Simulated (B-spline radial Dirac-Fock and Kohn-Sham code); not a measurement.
Ionisation of each subshell: Pu⁹³⁺

System: plutonium as Pu⁹³⁺ in the configuration 1s1; nuclear rms radius 5.8948 fm (A = 244).

These are calculated numbers from a B-spline atomic structure program; the model is ΔSCF Dirac-Fock with Breit, self-energy and vacuum polarisation, finite nucleus, configuration average. Electron correlation is not included. Energies are counted from the vacuum level.

All terms are in eV, carry their sign (relaxation lowers the binding energy) and add up to the binding energy; ⟨r⟩ is the mean radius of the orbital in the initial state.

| subshell | −ε (Koopmans) | relaxation | Breit | QED | binding energy | ⟨r⟩ (bohr) |
| --- | --- | --- | --- | --- | --- | --- |
| K | 138926.8 | 0.00 | 0.00 | -287.81 | 138638.9 | 0.013 |

For the deepest level, K (1s), the Breit terms make up 0.000 % of the binding energy, QED -0.208 % and orbital relaxation 0.000 %.

Going to the tabulated ground configuration of the next ion removes an electron from K (1s), computed at 138638.9 eV. NIST lists 138640.2 ± 2.5 eV as the ionisation energy of this species (theoretical), +1.25 eV from the computed value, within the stated uncertainty.
